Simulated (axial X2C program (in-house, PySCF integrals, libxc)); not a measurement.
Photoelectron levels of RfP⁻ by EOM-IP-CCSD

Computed with an axial X2C code built on PySCF integrals: two-component X2C with atomic mean-field Coulomb and Gaunt terms, Gaussian nuclei, basis Rf dyall-acv3z, P dyall-av3z with contracted cores.

R = 2.095 Å (0.920 times 2.277 Å, the PBE0 minimum at charge -1 for the lowest determinant).

Vertical detachment energies of RfP⁻ to the states of RfP:

```
Ω of RfP  vertical detachment energy (eV)  above lowest (cm⁻¹)                  ionised spinor  one-hole weight
     1/2                            1.681                    0  30% Rf dσ, 25% P pσ, 23% Rf sσ             0.93
     3/2                            2.525                 6812             52% P pπ, 35% Rf dπ             0.92
     1/2                            2.785                 8907  49% P pπ, 28% Rf dπ, 10% Rf pπ             0.92
     1/2                            3.514                14790  43% P pσ, 37% Rf sσ, 12% Rf pσ             0.92
```

**Question.** Take the first Ω = 1/2 and Ω = 3/2 rows of π character: how far apart are they, and which lies lower?

**Answer.** E(3/2) − E(1/2) = 6812 − 8907 = -2095 cm⁻¹ at EOM-IP-CCSD: inverted, Ω = 3/2 lower. Splittings at this level can be off by ten to twenty per cent.

This point took 21 s on 1 thread of Intel(R) Xeon(R) 6975P-C (Granite Rapids) (shared host).

Reference electrons by ω block (each with its −ω partner): 1/2: 34, 3/2: 17, 5/2: 7, 7/2: 2. 18 electrons of RfP⁻ correlated (inner shells frozen), 84 natural virtual spinors (a truncated set); levels can be off by some tenths of an eV. Roots sought by Ω: (1/2: 4, 3/2: 3, 5/2: 1); rows need 60 % one-particle weight and stop where some Ω has no more roots. Missing are any skipped roots, higher Ω and states of a further excitation; these come out far too high here and may in truth be low or lowest. T1 of the reference 0.032 (Lee–Taylor). Number of frozen shells: Rf 5 s, 4 p, 3 d, 2 f; P 2 s, 1 p. Large amplitudes in the reference (orbital relaxation or multireference character) lower the reliability.
